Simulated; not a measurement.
Frontier orbitals of `CC[N](C)[Ge]([CH3])([O]C)[O]C`.

Charge 0, multiplicity 1. Correlated methods include outer-core shells of Ge, which these sets cover unevenly. Scalar relativity is left out up to krypton. The structure was optimised at the PBE0-D4/def2-TZVP level. It is one conformer, not always the lowest. Basis def2-TZVPP.

| functional | HOMO (eV) | LUMO (eV) |
| --- | --- | --- |
| LC-ωPBE | -8.85 | 2.96 |

Give HOMO and LUMO (eV) with LDA (SPW92), PBE, revPBE, BLYP, r2SCAN, B97M-V, PBE0, B3LYP, r2SCANh, r2SCAN0, HSE06 (plane-wave form), BHLYP, CAM-B3LYP, ωB97X-V, ωB97M-V, HF. (Estimate.)

Computed: 
```
             functional   HOMO   LUMO
            LDA (SPW92)  -4.95  -0.33
                    PBE  -4.82  -0.07
                 revPBE  -4.76   0.06
                   BLYP  -4.71  -0.04
                 r2SCAN  -5.06   0.46
                 B97M-V  -5.23   0.05
                   PBE0  -6.15   0.81
                  B3LYP  -5.93   0.50
                r2SCANh  -5.56   0.76
                r2SCAN0  -6.32   1.18
HSE06 (plane-wave form)  -5.75   0.44
                  BHLYP  -7.43   1.50
              CAM-B3LYP  -7.53   1.64
                ωB97X-V  -8.54   2.70
                ωB97M-V  -8.47   2.31
                     HF  -9.45   3.53
```

B3LYP here is the variant with VWN-RPA as its local correlation; programs differ in this. LC-ωPBE has ω = 0.4 bohr⁻¹. Positive LUMOs are unbound and depend on the basis.

Wall times of runs on this molecule (27 atoms): PBE0-D4/def2-TZVPP single point, 2.1 s; B97M-V/def2-TZVPP single point, 3 s; wB97X-V/def2-TZVPP single point, 3.7 s; LC-wPBE/def2-TZVPP single point, 4.1 s; wB97M-V/def2-TZVPP single point, 4.4 s; PBE0-D4/def2-TZVP relaxation, 39 s. They ran on one NVIDIA H100 GPU, with 4 threads (processor not recorded). Some GPUs were shared with other jobs. The program was a development build.
